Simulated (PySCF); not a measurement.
NICS in rings of unrelated molecules.

NICS = −σ at a ghost point: NICS(0) at the centroid of the ring atoms, NICS(1) 1 Å to either side along the normal of their mean plane, zz for the tensor component along that normal. Level: GIAO PBE0/pcSseg-1 (PySCF, non-relativistic, gas phase) on the GFN2-xTB geometries, one conformer each. Atom numbers follow the mapped SMILES.

Task: Order these rings by mean NICS(1)zz, lowest (most negative) first (ppm).
A. ring C2–N3–C4–N5–N6 in `[CH3:1][c:2]1[n:3][cH:4][n:5][n:6]1[SiH:7]([CH3:8])[CH3:9]`
B. ring P5–C6–C7–C8–C9–C10 in `[N:1]#[C:2][CH2:3][CH2:4][P:5]1[CH:6]=[CH:7][CH2:8][CH:9]=[CH:10]1`
C. ring C4–C5–C6–C7–C8–C9 in `[NH2:1][P:2]1[CH2:3][c:4]2[cH:5][cH:6][cH:7][cH:8][c:9]2[CH2:10]1`
D. ring P4–C6–C7–C8–C10–C11 in `[CH3:1][C:2]#[C:3][P:4]1(=[O:5])[CH2:6][CH2:7][C:8](=[O:9])[CH2:10][CH2:11]1`
E. ring C7–C8–C9–C10–C11 in `[CH:1]#[C:2][CH2:3][P@@:4](=[O:5])([OH:6])[C:7]1=[CH:8][CH2:9][CH2:10][CH2:11]1`
F. ring C4–O5–C6–P7–C8 in `[CH3:1][CH:2]([CH3:3])[c:4]1[o:5][cH:6][p:7][c:8]1[Cl:9]`
G. ring Si2–C4–C5–C6–C7 in `[CH3:1][Si:2]1([F:3])[CH:4]=[CH:5][CH:6]=[CH:7]1`

Result: A (-30.0), C (-27.3), F (-22.5), E (-2.6), B (-1.3), D (4.5), G (7.9).

```csv
SMILES,ring,NICS(0),NICS(1),NICS(1)zz,HOMA,rms pucker (Å),ring atoms with four or more neighbours
Cc1ncnn1[SiH](C)C,5-membered ring with 3 N; formal bonds all aromatic,-11.5,-11.5,-30.0,0.91,0.00,0
NP1Cc2ccccc2C1,6-membered carbocycle; formal bonds all aromatic,-8.1,-10.9,-27.3,1.00,0.00,0
CC(C)c1ocpc1Cl,5-membered ring with O and P; formal bonds all aromatic,-11.3,-10.3,-22.5,0.50,0.00,0
C#CC[P@@](=O)(O)C1=CCCC1,"5-membered carbocycle; formal bonds 1 double, 4 single",-2.1,-2.8,-2.6,–,0.06,3
N#CCCP1C=CCC=C1,"6-membered ring with P; formal bonds 2 double, 4 single",-1.2,-2.6,-1.3,–,0.18,1
CC#CP1(=O)CCC(=O)CC1,6-membered ring with P; formal bonds all single,0.0,-1.2,4.5,–,0.29,5
C[Si]1(F)C=CC=C1,"5-membered ring with Si; formal bonds 2 double, 3 single",3.9,0.4,7.9,–,0.01,1
```

NICS(0) gives another order. The isotropic NICS(1) gives the same order. HOMA uses Krygowski's 1993 parameters; it is left out where a ring has a four-coordinate atom, a triple bond, no multiple bond or a kind of bond without parameters. NICS(1) and NICS(1)zz are means over the two faces.

Cost: 7 timed runs behind this (PBE0/pcSseg-1 NMR shielding; inputs of 14 to 22 atoms) took 36 s to 3 min of wall time each (median 84 s), on one thread of various Arm Neoverse and Intel Xeon processors (where recorded). Some machines were shared with other jobs, which can slow a run.
